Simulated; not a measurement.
A set of 12 reactions (group exchange), with CCSD(T)/CBS values in kJ/mol:

```
                                                                                           reaction     ΔE
`[CH3][Al]([SiH3])[O][SiH3]` + `[CH3][AlH][BH]O` → `[CH3][Al]([SiH3])[BH]O` + `[CH3][AlH][O][SiH3]`   -4.1
                                    `[F][AlH][CH2]S` + `OC[SiH2]S` → `[F][AlH][CH2][SiH2]S` + `OCS`  -75.8
                                      `NB(Cl)[O][GeH3]` + `OCC1CO1` → `NB(Cl)CO` + `[GeH3][O]C1CO1`  152.5
                                                `B/N=C\Cl` + `CC[SiH2]O` → `BC[SiH2]O` + `C/N=C/Cl`  105.7
                                                                   `BB(C)I` + `CC` → `BB(C)CC` + HI   99.5
                                             `BCBS` + `Cl[SiH2][SnH3]` → `B[SiH](Cl)[SnH3]` + `CBS`   25.8
                               `O[SiH2]C[SiH](O)O` + `C[SiH2]N` → `C[SiH](N)[SiH2]O` + `C[SiH](O)O`   32.1
                                     `[F][Zn][CH2][SeH]` + `CC(C)S` → `C[CH](S)[Zn][F]` + `CC[SeH]`   20.6
                                              `[SiH3]P[SiH3]` + `O[SiH3]` → `O[SiH2]P[SiH3]` + SiH₄   -5.5
                            `O[Si](O)(O)Cl` + `C=C[SiH](O)Cl` → `O[SiH](Cl)/C=C\[Si](O)(O)Cl` + H₂O   96.0
                                      `[SiH3]/C=C/C[SiH3]` + `CSCS` → `[SiH3]SCS` + `C/C=C\C[SiH3]`  -58.5
                                                  `OC[O][SnH3]` + `CC=N` → `N=C[CH2][SnH3]` + `OCO`   18.1
```

Calculated with an electronic-structure code (gas phase, PBE0-D4/def2-TZVP geometries, no zero-point term in ΔE). CCSD(T)/CBS is the MP2 limit (def2-TZVPP, def2-QZVPP) plus CCSD(T) − MP2 in def2-TZVPP, frozen cores. This one scheme is used for every species. Double bonds are as drawn, so ΔE can hold a change between cis and trans. DFT in def2-TZVPP. B3LYP here is the variant with VWN-RPA as its local correlation; programs differ in this. def2 core potentials past Kr. For Ge, I, Se, Sn outer-core shells are correlated without core-valence functions, which leaves a few kJ/mol of doubt a bond. Scalar relativity is left out up to krypton. Each species was taken in one conformer, which may not be the lowest. Close contacts that the SMILES don't draw, and that count in the energies: S···Al 2.56 Å in `[F][AlH][CH2][SiH2]S`; I···B 2.66 Å in `BB(C)I`.

Problem. Give the mean, mean absolute and largest difference (level minus CCSD(T)/CBS, kJ/mol) for: PBE-D4, PBE0-D4, ωB97M-V, PBE, r2SCAN, PBE0, B3LYP, HF/def2-TZVPP, SCS-MP2/def2-TZVPP, CCSD/def2-TZVPP, CCSD(T)/def2-TZVPP, MP2/def2-QZVPP, SCS-MP2/def2-QZVPP, CCSD/CBS(def2). (Estimate.)

Solution. The calculation gave: 
```tsv
level	mean	mean absolute	largest
PBE-D4	-6.3	9.5	-24.6
PBE0-D4	-4.1	5.4	-10.3
ωB97M-V	-0.6	2.4	-8.6
PBE	-4.2	7.8	-22.4
r2SCAN	-1.3	5.3	-10.9
PBE0	-2.2	4.5	-10.8
B3LYP	2.9	6.7	17.3
HF/def2-TZVPP	11.6	16.7	62.2
SCS-MP2/def2-TZVPP	2.3	2.9	9.0
CCSD/def2-TZVPP	1.3	3.8	11.7
CCSD(T)/def2-TZVPP	-0.4	1.3	-4.5
MP2/def2-QZVPP	0.8	2.9	9.0
SCS-MP2/def2-QZVPP	2.8	3.0	9.1
CCSD/CBS(def2)	1.7	3.0	10.4
```

The largest T1 diagnostic in the set is 0.015, for `C[CH](S)[Zn][F]` (customary mark 0.02).

CCSD(T)/CBS is a level of theory with its own doubt, and the functionals carry their triple-zeta basis error, so these figures describe this set and don't rank the functionals.

Wall-clock times of runs on species here (2 to 15 atoms): PBE-D4/def2-TZVPP single point (48 runs), 0.25 to 11 s each on 2 to 4 threads, plus one NVIDIA H100 GPU for 2 of the runs; B97M-V/def2-TZVPP single point (36 runs), 0.55 to 24 s each on 2 to 4 threads, plus one NVIDIA H100 GPU for one of the runs; CCSD(T)/def2-QZVPP single point (6 runs), 1.4 s to 4.8 min each on 2 threads, plus one NVIDIA H100 GPU for 2 of the runs; MP2/def2-QZVPP single point (40 runs), 4.3 to 55 s each on 2 to 4 threads, plus one NVIDIA H100 GPU for 2 of the runs; PBE0-D4/def2-TZVP relaxation (48 runs), 0.8 s to 5.3 min each on 2 to 4 threads, plus one NVIDIA H100 GPU for 4 of the runs; PBE0-D4/def2-TZVP vibrational analysis (36 runs), 0.8 s to 5.5 min each on 2 to 4 threads, plus one NVIDIA H100 GPU for one of the runs. They ran on various AMD EPYC, Arm Neoverse and Intel Xeon processors (where recorded). Some hosts and some GPUs were shared, and the program was a development build.
